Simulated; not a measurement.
Consider the ligand exchange at a Ga–C bond: `[OH][GaH][CH]=S` + H–F → `[OH][GaH][F]` + `C=S`.

Gas-phase electronic energies from the program, PBE0-D4/def2-TZVP geometries. CCSD(T)/CBS is the MP2 limit (def2-TZVPP, def2-QZVPP) plus CCSD(T) − MP2 in def2-TZVPP, frozen cores. This one scheme is used for every species. For Ga outer-core shells are correlated without core-valence functions, which leaves a few kJ/mol of doubt a bond. Scalar relativity is left out up to krypton. One conformer a species, not always the lowest.

```tsv
species	CCSD(T)/CBS(def2) energy (Eh)
`[OH][GaH][CH]=S`	-2436.73779
H–F	-100.39570
`[OH][GaH][F]`	-2100.17635
`C=S`	-436.98974
```

Task: Work out ΔE.

Result: ΔE = (-2100.17635) + (-436.98974) − (-2436.73779) − (-100.39570) = -0.03260 Eh = -20.5 kcal/mol.

Largest T1 diagnostic among the species: 0.016.

The D4 term adds +1.9 kcal/mol with B3LYP and +1.0 kcal/mol with PBE0; it sums over pairs of atoms, weighted by their polarisabilities, and B3LYP, whose exchange is more repulsive, gets the larger term. In def2-TZVPP, CCSD(T) changes the Hartree–Fock value by +5.5 kcal/mol (the triples alone add +0.7 kcal/mol) and MP2 changes it by +5.9 kcal/mol. Leaving LDA and LC-ωPBE aside and taking each functional with its dispersion term where it has one, the values, not all of them listed here, spread over 4.1 kcal/mol, from B97M-V to revPBE-D4. LDA lies +2.0 kcal/mol from PBE without D4.

B3LYP here is the variant with VWN-RPA as its local correlation; programs differ in this.

Wall-clock times of runs on species here (2 to 7 atoms): revPBE-D4/def2-TZVPP single point (4 runs), 0.15 to 2.8 s each; LC-wPBE/def2-TZVPP single point (2 runs), 0.75 to 3.3 s each; PBE0-D4/def2-TZVP relaxation (4 runs), 0.76 to 59 s each; PBE0-D4/def2-TZVP vibrational analysis (4 runs), 1.2 to 87 s each. They ran on 2 threads of Arm Neoverse V1 or Intel Xeon Platinum 8488C (where recorded). Some hosts were shared, and the program was a development build.
